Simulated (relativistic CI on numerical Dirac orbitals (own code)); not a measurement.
Radial Dirac CI calculation of Te³⁹⁺.

Command:

```sh
python run_levels.py task.json out
```

Input:

```
atom Te  Z=52  charge=39  electrons=13
nucleus A=130  rms_radius_fm=4.7423
hamiltonian dirac-coulomb  breit=on  qed=on  c_scale=1
orbitals kli  potential=per-configuration
slater_scale 1
correlation none
mixing on
grid step=0.0125 r_max=3.1
scf mixing=0.4 start=green max_iterations=150 tolerance=0.0001 node_fill=0.05
configurations
  [Ne] 3s2 3p
end
```

Output:

```
SCF 1: [Ne] 3s2 3p
 iter      energy (Ha)   residual   last orbital (Ha)
    1     -5429.166400   4.04e+00   -127.03956
    2     -5444.660450   2.38e+00   -115.19402
    3     -5452.788283   5.87e-02   -100.06977
    4     -5452.792096   1.83e-02   -100.03914
    5     -5452.793325   2.54e-04    -99.91566
    6     -5452.793334   5.11e-05    -99.91636
orbital energies (Ha): 1s -1252.1883  2s -264.6931  2p1/2 -254.6564  2p3/2 -244.2335  3s -106.1224  3p1/2 -102.5488  3p3/2 -99.9164
configuration averages (Ha): Dirac-Coulomb, Breit, QED
  3p                           -5452.793334    4.322999    3.380303
levels: no., configuration, term, J, E (cm-1), weight
   1 3p                     2P*  1/2              0.0  1.00
   2 3p                     2P*  3/2         563912.4  1.00
lowest total energy -5446.802955 Ha
end: converged
```

Against the reference input this run has: SCF tolerance 0.0001. The reference run ends at -5446.802974 Ha with Breit and QED terms.
